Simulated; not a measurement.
The cluster Si4C6, relaxed as a singlet with RKS PBE-D4/def2-SVP, starting from the GFN2-xTB geometry. Force threshold 0.02 eV/Å.

The restricted singlet is unstable towards broken spin symmetry in Hartree–Fock (as tested in another run); at PBE-D4/def2-SVP this wasn't settled. Another isomer (singlet) lies 2.29 eV lower at PBE0-D4/def2-TZVP; other spin states weren't run for this one.

Start:

```tsv
atom	x (Å)	y (Å)	z (Å)
Si1	2.247	-0.856	-0.474
Si2	-0.147	-0.192	-2.699
Si3	-1.829	0.293	-1.050
Si4	-2.184	1.293	1.034
C5	-0.444	0.908	1.519
C6	0.903	1.112	1.122
C7	0.497	-1.188	-1.224
C8	1.438	-0.199	1.104
C9	-0.467	-0.783	-0.309
C10	-0.012	-0.390	0.975
```

Problem. Estimate the energy that the relaxation releases and the steps that it takes.

Solution. 24.7 kcal/mol, in 30 steps; 48 s on 4 threads of Arm Neoverse V2 on a shared host. No frequencies were taken in this run, so the end may be a saddle point.

Problem. Does the start keep its bonding?

Solution. Bonds formed: Si2–C9, Si4–C10 (atoms count from 1).

Problem. Predict the relaxed structure.

Solution. 
Cartesian coordinates in Å:
```
Si 2.237 -1.183 -0.404
Si 0.258 0.104 -2.312
Si -2.046 0.168 -1.124
Si -1.947 0.721 1.515
C -0.387 1.537 0.987
C 0.870 1.095 0.941
C 0.487 -1.322 -1.149
C 1.309 -0.205 1.028
C -0.572 -0.707 -0.418
C -0.209 -0.208 0.934
```
Bond lengths: 7 × C–Si 1.84 to 2.22 Å; 7 × C–C 1.33 to 1.75 Å; 1 × Si–Si 2.59 Å.
